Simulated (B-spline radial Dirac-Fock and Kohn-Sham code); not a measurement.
# Hs⁹⁷⁺: eigenvalues, ΔSCF and the reference

System: the Hs⁹⁷⁺ ion, 1s2 2s2 2p6 3s1 (predicted ground configuration).

The density-functional columns are spherical, spin-unpolarised Dirac-Kohn-Sham results without Breit or QED terms: −ε is minus the orbital energy of the initial state and ΔSCF the difference of two total energies. The reference in the last column comes from ΔSCF Dirac-Fock with Breit, self-energy and vacuum polarisation, finite nucleus, configuration average. All numbers are from an atomic code on a B-spline grid, in eV; a selection of levels is shown. For the 1s level of heavy atoms much of the gap between ΔSCF and the reference is the Breit and QED part, -1282.8 eV here; for other levels the error of the functional can be larger.

| level | LDA −ε | LDA ΔSCF | Dirac-Fock |
| --- | --- | --- | --- |
| L2 | 44554.0 | 44909.6 | 44614.0 |
| L3 | 35477.3 | 35735.0 | 35643.0 |
| M1 | 18383.1 | 18484.0 | 18434.0 |

For the outermost level NIST gives 18400 ± 400 eV (theoretical); the differences from it are LDA −ε -16.86, LDA ΔSCF +84.04, Dirac-Fock +34.02 eV.

Values without a named source are computed, but for edge energies of neutral atoms, which are taken from tables.
